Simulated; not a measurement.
`BNC(=O)S` + `OCS` → `BSCO` + `NC(=O)S`  (ligand exchange at a B–N bond)

Isolated molecules relaxed with PBE0-D4/def2-TZVP; ΔE leaves out vibrations. CCSD(T)/CBS is the MP2 limit (def2-TZVPP, def2-QZVPP) plus CCSD(T) − MP2 in def2-TZVPP, frozen cores. DFT in def2-TZVPP. B3LYP here is the variant with VWN-RPA as its local correlation; programs differ in this. One conformer a species, not always the lowest.

| level | ΔE (eV) |
| --- | --- |
| LDA (SPW92) | 0.04 |
| BHLYP-D4 | 0.18 |
| ωB97M-V | 0.14 |
| B3LYP | 0.14 |
| CCSD(T)/def2-TZVPP | 0.17 |
| HF/def2-QZVPP | 0.27 |
| SCS-MP2/def2-QZVPP | 0.18 |
| MP2/CBS(def2) | 0.12 |

**Question.** What does CCSD(T)/CBS give? (Best estimate.)

**Answer.** Computed: +0.14 eV. The listed levels differ from it by -0.10, 0.04, 0.00, 0.00, 0.03, 0.13, 0.04, -0.02 eV.

Largest T1 diagnostic among the species: 0.016.

From BLYP to BHLYP (50 % exact exchange), in def2-TZVPP and without D4, ΔE moves by +0.08 eV. In def2-TZVPP, CCSD(T) changes the Hartree–Fock value by −0.10 eV (the triples alone add −0.03 eV) and MP2 changes it by −0.12 eV. At CCSD(T), def2-SVP lies +0.12 eV from the extrapolated value and def2-TZVPP +0.02 eV.

CCSD(T)/CBS has its own doubt, a few kJ/mol and more with outer-core shells, so smaller differences from it don't rank the levels.

Wall-clock times of runs on species here (7 to 9 atoms): BHLYP-D4/def2-TZVPP single point (4 runs), 1.3 to 2.9 s each; PBE0-D4/def2-TZVP vibrational analysis (4 runs), 35 s to 2 min each. They ran on 2 threads of various Arm Neoverse and Intel Xeon processors. The hosts were shared, so the times are rough. The program was a development build.
